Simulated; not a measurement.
Values are calculated unless marked as measured or tabulated.
Ionisation of neutral lawrencium, [Rn] 5f14 7s2 7p1, to Lr+, [Rn] 5f14 7s2, under several functionals. Scalar-relativistic Kohn-Sham, spin-polarised, spherical densities, finite nucleus; open shells are filled with parallel spins first (spin-orbit coupling, left out, can overturn this in heavy ions); a radial shooting solver on a logarithmic mesh with Libxc functionals.

functional                                        E(Lr) (hartree)  Exc (hartree)  IE (eV)  -e(HOMO) (eV)  <r> HOMO (bohr)  IE error (eV)
exchange-only B88                                     -37487.7070      -577.5315    3.554          1.722            5.445         -1.406
r2SCAN                                                -37496.5733      -581.9424    4.003          2.209            5.044         -0.957
LDA (Slater exchange, VWN5 correlation)               -37474.2223      -564.3642    4.091          2.150            5.121         -0.869
LDA (Slater exchange, Perdew-Zunger correlation)      -37474.1951      -564.3369    4.084          2.138            5.125         -0.876
PBEsol                                                -37483.4471      -573.4763    4.012          2.125            5.098         -0.948

NIST Atomic Spectra Database: 4.96 eV (measured). Closest: LDA (Slater exchange, VWN5 correlation). The Delta-SCF values span 0.54 eV, the total energies 22.38 hartree. The highest occupied level is 7p. Open shells are spherical and high-spin; term and fine-structure splittings are not resolved. Spin-orbit splitting is averaged out at the scalar-relativistic level.

Run times: 10 timed runs behind this needed 0.44 to 0.51 s of wall time each (median 0.46 s), on one thread (processor not recorded).
